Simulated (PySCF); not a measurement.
Someone meant to run M062X/def2-SV(P) in PySCF on F₄Sn, charge -1, doublet, geometry from GFN2-xTB (such geometries of metal compounds can be far from the true shape) (a state made from the parent by changing its charge; the spin is typed, not shown lowest) (core potentials on Sn).

PySCF was given this input:
```python
from pyscf import gto, scf, dft

mol = gto.Mole()
mol.atom = '''
    F    -1.143497   -1.783033   -0.875394
    Sn    0.000000    0.000000    0.000000
    F    -1.368901    1.837705    0.045329
    F     0.678881   -0.499713    2.131317
    F     1.833517    0.445040   -1.301253
'''
mol.basis = 'def2-sv(p)'
mol.ecp = {'Sn': 'def2-sv(p)'}
mol.charge = -1
mol.spin = 1
mol.verbose = 4
mol.build()

mf = dft.UKS(mol)
mf.xc = 'm062x'
mf.max_cycle = 3
mf.kernel()
mf.analyze()
```

The log (banner, timings and long lists left out):

```
spin_pop of  2 F 2px       0.06060
spin_pop of  2 F 2py       0.10881
spin_pop of  2 F 2pz       0.00060
spin_pop of  2 F 3px      -0.00110
spin_pop of  2 F 3py      -0.00174
spin_pop of  2 F 3pz      -0.00029
spin_pop of  2 F 3dxy     -0.00005
spin_pop of  2 F 3dyz      0.00000
spin_pop of  2 F 3dz^2    -0.00002
spin_pop of  2 F 3dxz      0.00000
spin_pop of  2 F 3dx2-y2   -0.00000
spin_pop of  3 F 1s       -0.00000
spin_pop of  3 F 2s        0.00342
spin_pop of  3 F 3s       -0.00051
spin_pop of  3 F 2px       0.01530
spin_pop of  3 F 2py       0.00855
spin_pop of  3 F 2pz       0.14648
spin_pop of  3 F 3px      -0.00048
spin_pop of  3 F 3py      -0.00039
spin_pop of  3 F 3pz      -0.00223
spin_pop of  3 F 3dxy     -0.00000
spin_pop of  3 F 3dyz     -0.00001
spin_pop of  3 F 3dz^2    -0.00005
spin_pop of  3 F 3dxz     -0.00002
spin_pop of  3 F 3dx2-y2    0.00000
spin_pop of  4 F 1s       -0.00000
spin_pop of  4 F 2s        0.00342
spin_pop of  4 F 3s       -0.00058
spin_pop of  4 F 2px       0.10835
spin_pop of  4 F 2py       0.00683
spin_pop of  4 F 2pz       0.05483
spin_pop of  4 F 3px      -0.00169
spin_pop of  4 F 3py      -0.00037
spin_pop of  4 F 3pz      -0.00105
spin_pop of  4 F 3dxy     -0.00000
spin_pop of  4 F 3dyz     -0.00000
spin_pop of  4 F 3dz^2     0.00000
spin_pop of  4 F 3dxz     -0.00004
spin_pop of  4 F 3dx2-y2   -0.00002
In total            30.00000 | 29.00000

WARN: System has nonzero charge -1; the dipole moment is origin-dependent.
Location of origin: [0. 0. 0.]

Dipole moment(X, Y, Z, Debye): -0.00037, -0.00032,  0.00017
```

Problem. What went wrong, and how is it mended?

Solution. max_cycle is too small for the SCF. The run doesn't converge: `SCF not converged.`. Mend: leave the default of 50.
```diff
 mf.xc = 'm062x'
-mf.max_cycle = 3
 mf.kernel()
```
The mended run converges to -613.22950 Eh.
